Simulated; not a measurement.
A set of 12 reactions (group exchange), with CCSD(T)/CBS values in kJ/mol:

```
                                                                    reaction      ΔE
        `B/C=C/CF` + `[CH3][GeH2][CH3]` → `[BH2][GeH]([CH3])[CH3]` + `C=CCF`    44.5
               `C=C(F)[SiH3]` + `C=C[SiH2]O` → `O[SiH2]/C=C/[SiH3]` + `C=CF`    -5.2
         `FC1([SeH])O[SiH2]1` + `[SiH3]Cl` → `Cl[SiH2][SeH]` + `FC1O[SiH2]1`  -101.7
                                  `CB[SiH](O)S` + `BO` → `CBBO` + `O[SiH2]S`     1.8
                                    `CO[SiH2]OC` + CH₄ → `CO[SiH2]C` + CH₃OH   116.2
                `C[S][AlH][O][InH2]` + BH₃ → `[BH2][AlH][S]C` + `[OH][InH2]`   180.1
           `[SiH3]C=[Se]` + `[SiH3][SnH3]` → `[SiH3][SiH2][SnH3]` + `C=[Se]`    -8.3
                                          `CCCS` + `FBS` → `CCB(F)S` + CH₃SH   -37.6
           `OC(=S)N[SiH3]` + `C=C=C[SiH3]` → `[SiH3]C=C=C[SiH3]` + `NC(O)=S`    41.2
                `OC[CH2][GeH3]` + `F[SiH]1CO1` → `F[Si]1([GeH3])CO1` + `CCO`   -32.9
`[AlH2][CH2][GaH2]` + `OC1=NC[SiH2]1` → `OC1=NC[SiH]1[AlH2]` + `[CH3][GaH2]`    19.1
                             `CCCCCCCCCC#N` + `CCC` → `CCCCCCCCCCC` + `CC#N`   -15.1
```

Computed with an electronic-structure code on PBE0-D4/def2-TZVP structures; ΔE is electronic, products minus reactants. CCSD(T)/CBS adds triple-zeta CCSD(T) − MP2 to the extrapolated MP2 energy (def2 sets, frozen cores). This one scheme is used for every species. Double bonds are as drawn, so ΔE can hold a change between cis and trans. DFT in def2-TZVPP. B3LYP here is the variant with VWN-RPA as its local correlation; programs differ in this. def2 core potentials past Kr. For Ga, Ge, In, Se, Sn outer-core shells are correlated without core-valence functions, which leaves a few kJ/mol of doubt a bond. Scalar relativity is left out up to krypton. One conformer a species, not always the lowest. Close contacts that the SMILES don't draw, and that count in the energies: S···B 2.13 Å in `CB[SiH](O)S`.

(1) Give the mean, mean absolute and largest difference (level minus CCSD(T)/CBS, kJ/mol) for: PBE-D4, PBE0-D4, B3LYP-D4, ωB97M-V, B2PLYP, PBE, r2SCAN, PBE0, MP2/def2-TZVPP, SCS-MP2/def2-TZVPP, CCSD/def2-TZVPP, CCSD(T)/def2-TZVPP, MP2/CBS(def2), CCSD/CBS(def2). (Estimate.)

The largest T1 diagnostic in the set is 0.017, for `[OH][InH2]` (customary mark 0.02).

CCSD(T)/CBS is a level of theory with its own doubt, and the functionals carry their triple-zeta basis error, so these figures describe this set and don't rank the functionals.

Answers

(1) Computed: 
```
             level  mean  mean absolute  largest
            PBE-D4  -4.5           10.0    -26.2
           PBE0-D4  -4.5            7.3    -17.4
          B3LYP-D4  -0.4            3.5     -9.3
           ωB97M-V   0.9            2.5      6.6
            B2PLYP   0.4            3.6      8.1
               PBE  -5.8           10.0    -28.5
            r2SCAN  -1.6            4.5     -9.9
              PBE0  -5.6            7.5    -19.6
    MP2/def2-TZVPP   4.5            5.0     12.3
SCS-MP2/def2-TZVPP   3.8            4.2     12.4
   CCSD/def2-TZVPP  -0.5            1.7     -8.9
CCSD(T)/def2-TZVPP   0.7            1.1      5.2
     MP2/CBS(def2)   3.8            4.5     11.6
    CCSD/CBS(def2)  -1.2            1.7    -10.7
```

Wall times of runs on species here (4 to 35 atoms): PBE-D4/def2-TZVPP single point (48 runs), 0.3 to 25 s each on 2 to 11 threads, plus one NVIDIA H100 GPU for 2 of the runs; PBE0-D4/def2-TZVPP single point (48 runs), 0.25 to 22 s each on 2 to 11 threads, plus one NVIDIA H100 GPU for 2 of the runs; B97M-V/def2-TZVPP single point (37 runs), 0.9 to 26 s each on 2 to 11 threads, plus one NVIDIA H100 GPU for one of the runs; wB97M-V/def2-TZVPP single point (48 runs), 0.9 to 32 s each on 2 to 11 threads, plus one NVIDIA H100 GPU for 2 of the runs; CCSD(T)/def2-TZVPP single point (48 runs), 0.55 s to 11 min each on 2 to 11 threads, plus one NVIDIA H100 GPU for 4 of the runs; PBE0-D4/def2-TZVP vibrational analysis (36 runs), 1.7 s to 4.2 min each on 2 to 4 threads. They ran on various AMD EPYC, Arm Neoverse and Intel Xeon processors (where recorded). Some hosts and some GPUs were shared with other jobs. The program was a development build.
